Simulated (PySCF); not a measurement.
# Computed vibrations of [Dy(CH3)3(H2O)]−

[Dy(CH3)3(H2O)]− (singlet in the valence; each metal's 4f electrons, 10 of them, lie in its core potential, out of spins and levels). PySCF 2.14.0, RKS PBE0, Dy lcecp-0-SVP with ECP56, C def2-SVP, H def2-SVP, O def2-SVP; non-relativistic Hamiltonian with scalar-relativistic core potentials where named; density fitting; no spin-orbit coupling. Central differences of gradients.

```xyz
16

Dy    0.1207   -0.1207   -0.0773
C     1.0487    2.0792    1.1822
H     1.7750    2.5726    0.4974
H     0.5441    2.9210    1.7043
H     1.6802    1.6186    1.9769
C    -2.0792   -1.0487    1.1822
H    -2.5726   -1.7750    0.4974
H    -1.6186   -1.6802    1.9769
H    -2.9210   -0.5441    1.7043
C     1.6631   -1.6631   -1.6249
H     1.5360   -1.5360   -2.7232
H     2.7524   -1.5073   -1.4531
H     1.5073   -2.7524   -1.4531
O    -1.6953    1.6953   -0.0009
H    -0.9164    2.0216    0.5242
H    -2.0216    0.9164    0.5242
```

Run from Python with OMP_NUM_THREADS=4. Where DIIS fails, smearing, a level shift and second-order steps follow.
It took 12 min on 4 threads of Intel(R) Xeon(R) Processor @ 2.50GHz (Skylake/Cascade Lake), with other jobs on the host.

What are the harmonic wavenumbers and infrared intensities?

Modes are labelled in Cs; negative numbers are unstable modes, those under 60 cm⁻¹ near the noise; a finer grid moves soft modes by up to 10 cm⁻¹.
| cm⁻¹ | km/mol | symmetry |
| --- | --- | --- |
| -72 | – | a'' |
| -46 | – | a'' |
| 50 | 21.8 | a' |
| 65 | 8.1 | a'' |
| 66 | 3.1 | a' |
| 81 | 0.2 | a' |
| 85 | 0.2 | a'' |
| 152 | 20.3 | a' |
| 217 | 0.8 | a' |
| 227 | 17.5 | a'' |
| 268 | 9.3 | a' |
| 270 | 0.1 | a'' |
| 296 | 80.6 | a' |
| 311 | 74.1 | a' |
| 325 | 43.9 | a'' |
| 346 | 95.0 | a'' |
| 374 | 168.1 | a' |
| 400 | 141.1 | a' |
| 709 | 76.2 | a'' |
| 917 | 261.4 | a' |
| 924 | 16.6 | a'' |
| 1074 | 1.3 | a' |
| 1104 | 7.4 | a' |
| 1104 | 9.0 | a'' |
| 1421 | 1.9 | a'' |
| 1424 | 4.6 | a' |
| 1424 | 0.7 | a'' |
| 1425 | 4.9 | a' |
| 1425 | 2.7 | a'' |
| 1426 | 0.7 | a' |
| 1672 | 50.5 | a' |
| 2938 | 97.7 | a' |
| 2938 | 145.1 | a'' |
| 2941 | 41.7 | a' |
| 3012 | 27.6 | a'' |
| 3013 | 125.2 | a' |
| 3015 | 96.6 | a'' |
| 3019 | 111.8 | a' |
| 3029 | 12.6 | a'' |
| 3030 | 158.9 | a' |
| 3312 | 403.2 | a' |
| 3323 | 742.4 | a'' |

Is this a minimum?

No: 2 unstable; the lowest moves the atoms so:
```
Dy   0.00  0.00  0.00
C    0.00  0.01 -0.01
H   -0.01  0.01 -0.03
H   -0.01  0.00 -0.02
H    0.02  0.02 -0.02
C    0.01  0.00  0.01
H    0.01 -0.01  0.03
H    0.02  0.02  0.02
H    0.00 -0.01  0.02
C    0.00  0.00  0.00
H    0.41  0.41  0.00
H   -0.01 -0.40  0.42
H   -0.40 -0.01 -0.42
O   -0.01 -0.01  0.00
H   -0.02  0.00  0.00
H    0.00 -0.02  0.00
```

An lcecp potential fixes the number of 4f electrons, so in runs with it no electron can move into or out of that shell; real Dy(II) is rare or takes another configuration.
